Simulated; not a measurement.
Problem. The mean radii <r> (bohr) of the occupied orbitals of an atom or ion are listed with their occupations. All-electron calculation, non-relativistic Kohn-Sham, Slater X-alpha with alpha = 0.667, spin-polarised, spherical densities, point nucleus. Program: a radial shooting solver on a logarithmic mesh with Libxc functionals.

orbital  occ.      <r>
1s up       1  0.01527
1s down     1  0.01527
2s up       1  0.06374
2s down     1  0.06374
2p up       3  0.05369
2p down     3  0.05369
3s up       1   0.1578
3s down     1   0.1578
3p up       3   0.1493
3p down     3   0.1493
3d up       5   0.1290
3d down     5   0.1290
4s up       1   0.3325
4s down     1   0.3325
4p up       3   0.3306
4p down     3   0.3306
4d up       5   0.3241
4d down     5   0.3240
4f up       7   0.3057
4f down     7   0.3057
5s up       1   0.6726
5s down     1   0.6721
5p up       3   0.6968
5p down     3   0.6962
5d up       5   0.7618
5d down     5   0.7612
6s up       1    1.538
6s down     1    1.548
6p up       3    1.748
6p down     3    1.757
5f up       7    1.052
5f down     4    1.062
7s up       1    4.208

Name the element and its charge. Open shells, if any, are filled with parallel spins first.

Solution. Z = 99, einsteinium, charge +1: Es+ in [Rn] 5f11 7s1. The 1s radius gives Z: for a bare nucleus <r> = 1.5/Z, 0.01515 bohr for Z = 99, and screening makes it slightly larger (0.01527 here). The occupations add up to 98, and the charge is Z minus that.

The calculation behind this took 0.35 s (wall time) on one thread (processor not recorded).
